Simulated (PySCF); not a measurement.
Species: (OMe)2Hf(OSiH2)2O, C2H10HfO5Si2 (singlet state).
Cartesian coordinates in Å at the PBE0-D3(BJ)/def2-SVP level; atoms count from 1:
```xyz
20
C2H10HfO5Si2 angstrom
Hf     0.2255    0.2628    0.2039
O     -0.3900    1.7913    1.2069
C     -0.9012    2.8636    1.9168
O      2.1340   -0.0022    0.2991
C      3.5034   -0.1641    0.4027
O     -0.7428   -1.3694    0.7297
Si    -1.6927   -2.4632   -0.0760
O     -1.8355   -1.9655   -1.6569
Si    -1.3507   -0.6784   -2.5929
O     -0.3999    0.3125   -1.6650
H     -1.4273    3.5676    1.2480
H     -1.6215    2.5251    2.6826
H     -0.0972    3.4202    2.4301
H      3.7549   -1.1551    0.8201
H      3.9476    0.6035    1.0613
H      3.9882   -0.0824   -0.5863
H     -1.0537   -3.8074   -0.0577
H     -3.0493   -2.5073    0.5353
H     -0.5714   -1.1989   -3.7490
H     -2.5580    0.0612   -3.0534
```

The closed-shell ground state was solved at several levels (PySCF, density fitting, gas phase). Atoms past krypton carry effective core potentials; spin–orbit coupling is left out.

```
                          level  basis functions  HOMO (eV)  LUMO (eV)  gap (eV)  dipole (D)
PBE0/pcSseg-1 (def2-TZVP on Hf)              257      -8.05      -0.25      7.80        2.63
 KT2/pcSseg-1 (def2-TZVP on Hf)              257      -6.66      -1.25      5.41        2.56
```

Q: What might PBE0/def2-SVPD (318 basis functions) give for the same quantities?

A: HOMO -8.09 eV, LUMO -0.40 eV, gap 7.69 eV, dipole 2.43 D.

Q: Over all these levels, which gives the widest orbital gap and which the narrowest?

A: PBE0/pcSseg-1 (def2-TZVP on Hf) (global hybrid, 25 % exact exchange) has the widest, 7.80 eV, and KT2/pcSseg-1 (def2-TZVP on Hf) (GGA) the narrowest, 5.41 eV. The two share the basis. From the narrowest to the widest the HOMO moves by -1.39 eV and the LUMO by +1.00 eV.

Q: How far do the dipole and the HOMO energy spread over the levels?

A: The dipole runs from 2.43 to 2.63 D (mean 2.54 D) and the HOMO from -8.09 to -6.66 eV.

Wall times with 20 atoms in the input: KT2/pcSseg-1 Hf:def2-TZVP NMR shielding, 71 s; PBE0/pcSseg-1 Hf:def2-TZVP NMR shielding, 84 s; TDDFT PBE0/def2-SVPD, 2.9 min. They ran on one thread of Arm Neoverse V2. Each time covers all that its run computed. The hosts were shared with other jobs.
